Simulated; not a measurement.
Spin polarisation of the 6d1 shell in the thorium ion Th+. Start: [Rn] 6d(up 0.5, down 0.5) 7s2; electrons of 6d are moved from spin down to spin up, other shells keep equal spins. All-electron calculation, scalar-relativistic Kohn-Sham, r2SCAN, spin-polarised, spherical densities, finite nucleus; meta-GGA in the generalised Kohn-Sham scheme; Fermi nuclear charge, rms radius of each element as measured or else 0.836 A^(1/3) + 0.57 fm. Program: a radial shooting solver on a logarithmic mesh with Libxc functionals.

| moment (Bohr magnetons) | E - E(0) (eV) | e(6d up) (eV) | e(6d down) (eV) | 7s down minus up (eV) | 6p down minus up (eV) |
|---|---|---|---|---|---|
| 0 | 0.000 | -9.405 | -9.405 | 0.000 | 0.000 |
| 0.25 | -0.013 | -9.508 | -9.298 | 0.121 | 0.122 |
| 0.5 | -0.052 | -9.605 | -9.187 | 0.245 | 0.245 |
| 0.75 | -0.117 | -9.698 | -9.076 | 0.373 | 0.368 |
| 1 | -0.207 | -9.785 | -8.968 | 0.505 | 0.490 |

At moment 1 the spin-polarisation energy is -0.207 eV and the 6d exchange splitting 0.817 eV, that is 0.817 eV per Bohr magneton; E = -I m^2/4 would give I = 0.830 eV.

Run times: 5 timed runs behind this needed 0.37 to 0.4 s of wall time each (median 0.37 s), on one thread (processor not recorded).
